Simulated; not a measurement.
Values are calculated unless marked as measured or tabulated.
Ac2+, 87 electrons, occupied as [Rn] 6f1 (not the ground configuration).

Level of theory: Dirac Kohn-Sham, PBE, spin-unpolarised, spherical densities, finite nucleus; open shells fill j = l - 1/2 first; Fermi nuclear charge, rms radius 5.6697 fm (a radial shooting solver on a logarithmic mesh with Libxc functionals).

Energy parts (eV):
part                       energy
total                  -701304.62
kinetic                 843575.33
electron-nucleus      -1794746.37
Hartree                 262108.07
exchange-correlation    -12241.64

Orbitals (lengths in bohr, moments of r in powers of bohr; r(max) is where P^2 peaks; r(90%) holds 90 % of the orbital's charge):
orbital  occ.  eigenvalue (eV)       <r^4>    r(max)  r(90%)
1s1/2       2        -106774.0   2.337e-07  0.008617  0.0265
2s1/2       2        -19706.02  0.00003224   0.05105  0.0938
2p1/2       2        -18997.18  0.00001859   0.03672  0.0815
2p3/2       4        -15747.72  0.00003335   0.04527  0.0945
3s1/2       2        -4925.846    0.001150    0.1439   0.228
3p1/2       2        -4600.465   0.0009800    0.1334   0.220
3p3/2       4        -3858.516    0.001502    0.1504   0.244
3d3/2       4        -3331.176   0.0009602    0.1160   0.219
3d5/2       6        -3178.077    0.001087    0.1206   0.226
4s1/2       2        -1236.312     0.02383    0.3210   0.484
4p1/2       2        -1090.590     0.02448    0.3172   0.488
4p3/2       4        -900.5420     0.03629    0.3507   0.538
4d3/2       4        -665.0769     0.03908    0.3393   0.550
4d5/2       6        -629.8356     0.04368    0.3491   0.566
4f5/2       6        -321.3106     0.05056    0.3000   0.587
4f7/2       8        -312.4346     0.05344    0.3043   0.595
5s1/2       2        -278.1643      0.4604    0.6753    1.01
5p1/2       2        -223.2321      0.5669    0.6978    1.07
5p3/2       4        -180.6080      0.8515    0.7699    1.18
5d3/2       4        -100.2658       1.574    0.8438    1.38
5d5/2       6         -94.0895       1.783    0.8683    1.42
6s1/2       2         -56.9657       11.43     1.464    2.26
6p1/2       2         -41.5503       18.38     1.608    2.55
6p3/2       4         -34.5526       28.62     1.794    2.85
6f5/2       1          -5.9996        2832     5.890    9.03
6f7/2       0          -5.9622        2908     5.941    9.09

The highest occupied level is 6f5/2 at -6.000 eV. Summed over all electrons, <r^2> = 96.70 bohr^2, which gives a Langevin (diamagnetic) susceptibility term of -76.6 x 10^-6 cm^3/mol.

The calculation behind this took 0.21 s of wall time on one thread (processor not recorded).
